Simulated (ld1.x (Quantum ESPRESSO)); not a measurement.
# niobium (Nb): RRKJ pseudisation with LDA (PZ), scalar-relativistic reference atom.

ld1.x (Quantum ESPRESSO) 7.5 was run on this input:

```
&input
   title='Nb', zed=41., rel=1, dft='PZ', iswitch=3,
   config='[Kr] 4d4 5s1 5p0',
   nld=3, rlderiv=4.00, eminld=-2.0, emaxld=5.0, deld=0.02
 /
 &inputp
   pseudotype=2, tm=.false., rho0=0.001, lloc=0,
   nlcc=.true.,
   file_pseudopw='Nb.UPF', file_wfcaegen='ae.wfc', file_wfcncgen='nc.wfc', file_beta='beta', file_chi='chi'
 /
3
5P  2  1   0.00   0.00  3.70  3.70  0.0
4D  3  2   4.00   0.00  2.65  2.65  0.0
5S  1  0   1.00   0.00  2.65  2.65  0.0
 &test
   configts(1)='4d4 5s1 5p0'
 /
```

Command:

```bash
ld1.x < Nb.in > Nb.out
```

The program printed (shortened: banner, matrices, multipoles, cross overlaps and the repeated all-electron block are left out):

```
Program LD1 v.7.5
     --------------------------- All-electron run ----------------------------

     Nb
     scalar relativistic calculation

     atomic number is 41.00
     dft =PZ   lsd =0 sic =0 latt =0  beta=0.20 tr2=1.0E-14
     Exchange-correlation= PZ
                           (   1   1   0   0   0   0   0)
     mesh =1227 r(mesh) = 100.62774 a.u. xmin = -7.00 dx = 0.01250
     1 Ry =  13.60569312 eV, c = 137.03599908

     n l     nl                  e(Ry)          e(Ha)          e(eV)
     1 0     1S 1( 2.00)     -1380.4416      -690.2208    -18781.8653
     2 0     2S 1( 2.00)      -193.1375       -96.5688     -2627.7696
     2 1     2P 1( 6.00)      -172.5903       -86.2952     -2348.2108
     3 0     3S 1( 2.00)       -32.1818       -16.0909      -437.8556
     3 1     3P 1( 6.00)       -25.4660       -12.7330      -346.4823
     4 0     4S 1( 2.00)        -4.2968        -2.1484       -58.4612
     4 1     4P 1( 6.00)        -2.5437        -1.2719       -34.6094
     3 2     3D 1(10.00)       -14.4499        -7.2250      -196.6014
     4 2     4D 1( 4.00)        -0.2360        -0.1180        -3.2107
     5 0     5S 1( 1.00)        -0.3088        -0.1544        -4.2020
     5 1     5P 1( 0.00)        -0.0900        -0.0450        -1.2243

     final scf error:  2.5E-15 reached in  32 iterations

     Etot =   -7631.089184 Ry,   -3815.544592 Ha, -103826.257637 eV

     Ekin =    7854.886484 Ry,    3927.443242 Ha,  106871.175018 eV
     Encl =  -18393.077168 Ry,   -9196.538584 Ha, -250250.563535 eV
     Eh   =    3136.197874 Ry,    1568.098937 Ha,   42670.145846 eV
     Exc  =    -229.096374 Ry,    -114.548187 Ha,   -3117.014966 eV

     normalization and overlap integrals

     s(1S/1S) =  1.000000  <r> =   0.0361  <r2> =    0.0018  r(max) =   0.0235
     s(2S/2S) =  1.000000  <r> =   0.1582  <r2> =    0.0295  r(max) =   0.1335
     s(2P/2P) =  1.000000  <r> =   0.1378  <r2> =    0.0232  r(max) =   0.1066
     s(3S/3S) =  1.000000  <r> =   0.4441  <r2> =    0.2261  r(max) =   0.3961
     s(3P/3P) =  1.000000  <r> =   0.4465  <r2> =    0.2322  r(max) =   0.3912
     s(4S/4S) =  1.000000  <r> =   1.1576  <r2> =    1.5220  r(max) =   1.0242
     s(4P/4P) =  1.000000  <r> =   1.3025  <r2> =    1.9522  r(max) =   1.1179
     s(3D/3D) =  1.000000  <r> =   0.4333  <r2> =    0.2265  r(max) =   0.3325
     s(4D/4D) =  1.000000  <r> =   2.2167  <r2> =    6.2631  r(max) =   1.5090
     s(5S/5S) =  1.000000  <r> =   3.6816  <r2> =   15.5675  r(max) =   3.0387
     s(5P/5P) =  1.000000  <r> =   5.2641  <r2> =   32.4959  r(max) =   4.2056

     ------------------------ End of All-electron run ------------------------

     --------------------- Generating NC pseudopotential ---------------------

      Generating local pot.: lloc=0, matching radius rcloc =   2.6500

      Computing core charge for nlcc:

       r > 1.65 : true rho core
       r < 1.65 : rho core = a sin(br)/r    a=   4.59  b=   1.59

      Integrated core pseudo-charge :   6.54

      Wfc   5P  rcut= 3.711  Estimated cut-off energy=       12.49 Ry
      This function has    0 nodes for 0 < r <    3.711

      Wfc   4D  rcut= 2.682  Estimated cut-off energy=       32.57 Ry
      This function has    0 nodes for 0 < r <    2.682

     ------------------- End of pseudopotential generation -------------------

     Computing logarithmic derivative in   3.97569
     Computing logarithmic derivative in   3.97569
     Computing the partial wave expansion
       no projector for channel:   0
     R is outside the sphere for l=    1 j= 0.00
     R is outside the sphere for l=    2 j= 0.00

     ---------------------- Testing the pseudopotential ----------------------

     Nb
     scalar relativistic calculation

     atomic number is 41.00   valence charge is  5.00
     dft =PZ   lsd =0 sic =0 latt =0  beta=0.20 tr2=1.0E-14
     mesh =1227 r(mesh) = 100.62774 xmin = -7.00 dx = 0.01250

     n l     nl             e AE (Ry)        e PS (Ry)    De AE-PS (Ry)
     3 2     4D   1( 4.00)       -0.23598       -0.23598        0.00000
     1 0     5S   1( 1.00)       -0.30884       -0.30884        0.00000
     2 1     5P   1( 0.00)       -0.08998       -0.08998        0.00000

     eps = 2.1E-15  iter = 10

     Etot =   -7631.089184 Ry,   -3815.544592 Ha, -103826.257637 eV
     Etotps =   -16.443489 Ry,      -8.221744 Ha,    -223.725060 eV

     Ekin =      11.095007 Ry,       5.547504 Ha,     150.955265 eV
     Encl =     -14.512033 Ry,      -7.256016 Ha,    -197.446265 eV
     Ehrt =       9.093165 Ry,       4.546583 Ha,     123.718818 eV
     Ecxc =     -10.436399 Ry,      -5.218199 Ha,    -141.994436 eV
     (Ecc =      -6.496766 Ry,      -3.248383 Ha,     -88.393005 eV)
     Epseu=     -11.683230 Ry,      -5.841615 Ha,    -158.958442 eV

     ---------------------- End of pseudopotential test ----------------------
```

Generation and configuration tests took about 1.9 s on one core of a shared server CPU.

Transferability test of the new file with ld1.x, input:

```
&input
   title='Nb', zed=41., rel=1, dft='PZ', iswitch=2,
   config='[Kr] 4d4 5s1 5p0'
 /
 &test
   file_pseudo='Nb.UPF', nconf=10,
   configts(1)='4d4 5s1 5p0',
   configts(2)='4d4 5s0 5p0',
   configts(3)='4d3 5s0 5p0',
   configts(4)='4d2 5s0 5p0',
   configts(5)='4d1 5s0 5p0',
   configts(6)='4d3 5s1 5p0',
   configts(7)='4d3 5s1 5p1',
   configts(8)='4d4.5 5s0.5 5p0',
   configts(9)='4d4 5s1 5p0', lsdts(9)=1,
   configts(10)='4d4 5s0 5p0', lsdts(10)=1
 /
```

```bash
ld1.x < Nb.test.in > Nb.test.out
```

Pseudopotential blocks of its output, shortened (energy terms left out):

```
     ---------------------- Testing the pseudopotential ----------------------

     n l     nl             e AE (Ry)        e PS (Ry)    De AE-PS (Ry)
     3 2     4D   1( 4.00)       -0.23598       -0.23598        0.00000
     1 0     5S   1( 1.00)       -0.30884       -0.30884        0.00000
     2 1     5P   1( 0.00)       -0.08998       -0.08998        0.00000

     eps = 3.6E-15  iter = 10

     Etot =   -7631.089184 Ry,   -3815.544592 Ha, -103826.257637 eV
     Etotps =   -16.443489 Ry,      -8.221744 Ha,    -223.725062 eV

     ---------------------- End of pseudopotential test ----------------------

          ---------------------- Testing the pseudopotential ----------------------

     n l     nl             e AE (Ry)        e PS (Ry)    De AE-PS (Ry)
     3 2     4D   1( 4.00)       -0.70195       -0.70214        0.00019
     1 0     5S   1( 0.00)       -0.71540       -0.71680        0.00140
     2 1     5P   1( 0.00)       -0.43483       -0.43610        0.00127

     eps = 4.8E-17  iter =  9

     Etot =   -7630.580857 Ry,   -3815.290429 Ha, -103819.341497 eV
     Etotps =   -15.934520 Ry,      -7.967260 Ha,    -216.800184 eV
     dEtot_ae =       0.508327 Ry
     dEtot_ps =       0.508969 Ry,   Delta E=      -0.000642 Ry

     ---------------------- End of pseudopotential test ----------------------

          ---------------------- Testing the pseudopotential ----------------------

     n l     nl             e AE (Ry)        e PS (Ry)    De AE-PS (Ry)
     3 2     4D   1( 3.00)       -1.42034       -1.43678        0.01644  !
     1 0     5S   1( 0.00)       -1.26415       -1.27233        0.00818  !
     2 1     5P   1( 0.00)       -0.90677       -0.90772        0.00096

     eps = 9.5E-15  iter = 13

     Etot =   -7629.531570 Ry,   -3814.765785 Ha, -103805.065210 eV
     Etotps =   -14.877868 Ry,      -7.438934 Ha,    -202.423707 eV
     dEtot_ae =       1.557615 Ry
     dEtot_ps =       1.565621 Ry,   Delta E=      -0.008006 Ry

     ---------------------- End of pseudopotential test ----------------------

          ---------------------- Testing the pseudopotential ----------------------

     n l     nl             e AE (Ry)        e PS (Ry)    De AE-PS (Ry)
     3 2     4D   1( 2.00)       -2.26311       -2.29986        0.03675  !
     1 0     5S   1( 0.00)       -1.89165       -1.91932        0.02767  !
     2 1     5P   1( 0.00)       -1.46218       -1.46709        0.00490

     eps = 5.2E-15  iter =  7

     Etot =   -7627.698951 Ry,   -3813.849476 Ha, -103780.131168 eV
     Etotps =   -13.018345 Ry,      -6.509173 Ha,    -177.123609 eV
     dEtot_ae =       3.390233 Ry
     dEtot_ps =       3.425144 Ry,   Delta E=      -0.034911 Ry

     ---------------------- End of pseudopotential test ----------------------

          ---------------------- Testing the pseudopotential ----------------------

     n l     nl             e AE (Ry)        e PS (Ry)    De AE-PS (Ry)
     3 2     4D   1( 1.00)       -3.20380       -3.25076        0.04695  !
     1 0     5S   1( 0.00)       -2.58224       -2.64634        0.06410  !
     2 1     5P   1( 0.00)       -2.08529       -2.10057        0.01529  !

     eps = 3.1E-19  iter =  7

     Etot =   -7624.972995 Ry,   -3812.486497 Ha, -103743.042639 eV
     Etotps =   -10.249075 Ry,      -5.124537 Ha,    -139.445766 eV
     dEtot_ae =       6.116190 Ry
     dEtot_ps =       6.194414 Ry,   Delta E=      -0.078225 Ry

     ---------------------- End of pseudopotential test ----------------------

          ---------------------- Testing the pseudopotential ----------------------

     n l     nl             e AE (Ry)        e PS (Ry)    De AE-PS (Ry)
     3 2     4D   1( 3.00)       -0.85315       -0.86233        0.00918  !
     1 0     5S   1( 1.00)       -0.79358       -0.79495        0.00137
     2 1     5P   1( 0.00)       -0.49282       -0.49032       -0.00250

     eps = 3.2E-15  iter = 10

     Etot =   -7630.559261 Ry,   -3815.279630 Ha, -103819.047656 eV
     Etotps =   -15.909737 Ry,      -7.954869 Ha,    -216.463004 eV
     dEtot_ae =       0.529924 Ry
     dEtot_ps =       0.533751 Ry,   Delta E=      -0.003828 Ry

     ---------------------- End of pseudopotential test ----------------------

          ---------------------- Testing the pseudopotential ----------------------

     n l     nl             e AE (Ry)        e PS (Ry)    De AE-PS (Ry)
     3 2     4D   1( 3.00)       -0.43652       -0.44875        0.01222  !
     1 0     5S   1( 1.00)       -0.41647       -0.41791        0.00144
     2 1     5P   1( 1.00)       -0.16125       -0.15949       -0.00176

     eps = 5.6E-15  iter = 14

     Etot =   -7630.881738 Ry,   -3815.440869 Ha, -103823.435189 eV
     Etotps =   -16.230015 Ry,      -8.115007 Ha,    -220.820599 eV
     dEtot_ae =       0.207446 Ry
     dEtot_ps =       0.213474 Ry,   Delta E=      -0.006028 Ry

     ---------------------- End of pseudopotential test ----------------------

          ---------------------- Testing the pseudopotential ----------------------

     n l     nl             e AE (Ry)        e PS (Ry)    De AE-PS (Ry)
     3 2     4D   1( 4.50)       -0.19083       -0.18900       -0.00183
     1 0     5S   1( 0.50)       -0.28901       -0.29003        0.00102
     2 1     5P   1( 0.00)       -0.08049       -0.08179        0.00131

     eps = 5.6E-15  iter = 10

     Etot =   -7631.046276 Ry,   -3815.523138 Ha, -103825.673833 eV
     Etotps =   -16.399764 Ry,      -8.199882 Ha,    -223.130158 eV
     dEtot_ae =       0.042909 Ry
     dEtot_ps =       0.043725 Ry,   Delta E=      -0.000816 Ry

     ---------------------- End of pseudopotential test ----------------------

          ---------------------- Testing the pseudopotential ----------------------

     n l     nl             e AE (Ry)        e PS (Ry)    De AE-PS (Ry)
     3 2     4D   1( 4.00)       -0.27911       -0.28047        0.00137
     1 0     5S   1( 1.00)       -0.34343       -0.34282       -0.00062
     2 1     5P   1( 0.00)       -0.10829       -0.10792       -0.00037
     3 2     4D   2( 0.00)       -0.10710       -0.09176       -0.01534  !
     1 0     5S   2( 0.00)       -0.19523       -0.19170       -0.00353
     2 1     5P   2( 0.00)       -0.02423       -0.02316       -0.00108

     eps = 6.9E-16  iter = 12

     Etot =   -7631.280920 Ry,   -3815.640460 Ha, -103828.866330 eV
     Etotps =   -16.653405 Ry,      -8.326702 Ha,    -226.581114 eV
     dEtot_ae =      -0.191735 Ry
     dEtot_ps =      -0.209916 Ry,   Delta E=       0.018180 Ry

     ---------------------- End of pseudopotential test ----------------------

          ---------------------- Testing the pseudopotential ----------------------

     n l     nl             e AE (Ry)        e PS (Ry)    De AE-PS (Ry)
     3 2     4D   1( 4.00)       -0.75371       -0.75668        0.00298
     1 0     5S   1( 0.00)       -0.75048       -0.75229        0.00181
     2 1     5P   1( 0.00)       -0.45623       -0.45768        0.00145
     3 2     4D   2( 0.00)       -0.59052       -0.57516       -0.01535  !
     1 0     5S   2( 0.00)       -0.62696       -0.62347       -0.00349
     2 1     5P   2( 0.00)       -0.37203       -0.37040       -0.00163

     eps = 1.3E-16  iter = 12

     Etot =   -7630.736767 Ry,   -3815.368384 Ha, -103821.462758 eV
     Etotps =   -16.108769 Ry,      -8.054384 Ha,    -219.170962 eV
     dEtot_ae =       0.352417 Ry
     dEtot_ps =       0.334720 Ry,   Delta E=       0.017697 Ry

     ---------------------- End of pseudopotential test ----------------------
```
